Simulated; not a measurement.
Reaction (cleavage of the Al–Si bond): `C#C[SiH2][AlH][SiH3]` + `[AlH2][SH]` → `[AlH2][S][AlH][SiH3]` + `C#C[SiH3]`

Program: an electronic-structure code. Geometries: PBE0-D4/def2-TZVP. ΔE: electronic, gas phase. CBS: MP2 limit from def2 TZ/QZ plus the TZ coupled-cluster correction, frozen cores. This one scheme is used for every species. Functionals use def2-TZVPP. B3LYP here is the variant with VWN-RPA as its local correlation; programs differ in this. HSE06 is defined as in plane-wave codes. One conformer a species, not always the lowest. Close contacts that the SMILES don't draw, and that count in the energies: H···Al 2.01 Å in `[AlH2][S][AlH][SiH3]`.

(1) Is it downhill or uphill in electronic energy at CCSD(T)/CBS, and by how much? (An estimate is asked.)

(2) What do these levels give: B97M-V, BHLYP-D4, ωB97X-V, PBE-QIDH, B3LYP, r2SCAN0, HSE06, CAM-B3LYP, LC-ωPBE, MP2/def2-TZVPP, SCS-MP2/def2-QZVPP, MP2/CBS(def2)? (Estimate.)

(3) What do rigid-rotor, harmonic-oscillator terms from PBE0-D4/def2-TZVP frequencies (298.15 K, 1 bar) make of the CCSD(T)/CBS value? (Best estimate.)

Largest T1 diagnostic among the species: 0.015.

## Answers

(1) Computed: Downhill: ΔE = -1.18 eV.

(2) The program gave: B97M-V -1.04, BHLYP-D4 -1.25, ωB97X-V -1.14, PBE-QIDH -1.13, B3LYP -1.10, r2SCAN0 -1.08, HSE06 -1.00, CAM-B3LYP -1.16, LC-ωPBE -1.15, MP2/def2-TZVPP -1.21, SCS-MP2/def2-QZVPP -1.28, MP2/CBS(def2) -1.25 eV.

(3) Computed: ΔZPE = +0.05 eV, ΔH = -1.15 eV, ΔS = -19 J/(mol·K), ΔG = -1.09 eV.

From PBE to PBE0 (25 % exact exchange), in def2-TZVPP and without D4, ΔE moves by −0.10 eV. Leaving LDA and LC-ωPBE aside and taking each functional with its dispersion term where it has one, the values, not all of them listed here, spread over 0.33 eV, from BHLYP-D4 to PBE-D4. LDA lies +0.04 eV from PBE without D4.

Wall times of runs on species here (5 to 12 atoms): PBE-D4/def2-TZVPP single point (4 runs), 0.85 to 6 s each; LC-wPBE/def2-TZVPP single point (2 runs), 2.5 to 6 s each; CCSD(T)/def2-TZVPP single point (4 runs), 5.5 s to 10 min each; PBE0-D4/def2-TZVP vibrational analysis (4 runs), 29 s to 4.4 min each. They ran on 2 to 4 threads of Arm Neoverse V1 (where recorded). Some hosts were shared, so the times are rough. The program was a development build.
